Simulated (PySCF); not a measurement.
Species: ZrCpMe3, C8H14Zr (singlet state).
Cartesian coordinates in Å at the PBE0-D3(BJ)/def2-SVP level; atoms count from 1:
```
atom  x, y, z in Å
Zr1   -0.001    0.003   -0.449
C2     0.674   -1.011    1.755
C3    -0.742   -0.995    1.744
C4    -1.157    0.359    1.759
C5    -0.002    1.175    1.781
C6     1.133    0.327    1.779
H7     1.302   -1.902    1.725
H8    -1.395   -1.865    1.728
H9    -2.187    0.716    1.740
H10    0.009    2.264    1.789
H11    2.175    0.646    1.790
C12    2.075    0.023   -1.261
H13    2.618    0.964   -1.064
H14    1.958   -0.061   -2.361
H15    2.725   -0.809   -0.938
C16   -1.024    1.804   -1.274
H17   -2.088    1.900   -0.995
H18   -0.983    1.686   -2.376
H19   -0.530    2.761   -1.031
C20   -1.041   -1.771   -1.315
H21   -2.111   -1.847   -1.056
H22   -0.571   -2.742   -1.077
H23   -0.980   -1.637   -2.414
```

Method used: TDDFT B3LYP/def2-SVPD, vertical, gas phase, core orbitals frozen in the response, def2 core potentials past Kr in PySCF. Spin–orbit coupling is left out.

Ground-to-excited transition dipoles (e·a0, same axes as the geometry; the sign carries no meaning), for the states with f of 0.002 or more among the lowest 8:

```json
{"state": "S4", "E (eV)": "4.728", "μx": "0.001", "μy": "0.004", "μz": "-0.183"}
{"state": "S7", "E (eV)": "4.975", "μx": "0.094", "μy": "-0.427", "μz": "-0.022"}
{"state": "S8", "E (eV)": "4.979", "μx": "0.444", "μy": "0.105", "μz": "0.007"}
```

**Question.** What oscillator strength does each state have?

**Answer.** f = (2/3) ΔE |μ|² with ΔE in hartree (27.2114 eV).

```
state  |μ|² (au)  |μ| (D)      f
   S4      0.034     0.47  0.004
   S7      0.192     1.11  0.023
   S8      0.208     1.16  0.025
```

**Question.** How is the summed strength of these states shared among x, y and z?

**Answer.** (2/3) Σ ΔE μα² gives 0.025 for x, 0.024 for y and 0.004 for z, 0.053 in all.

S7/S8 coincide within about 0.01 eV; within a degenerate level the directions of the single components are arbitrary.

Time: 2.6 min of wall time (with the writing of density and orbital grids); peak memory 1.5 GiB. Hardware: an Arm Neoverse V1 with one thread, no GPU, shared host with 32 logical CPUs at a one-minute load of 20.
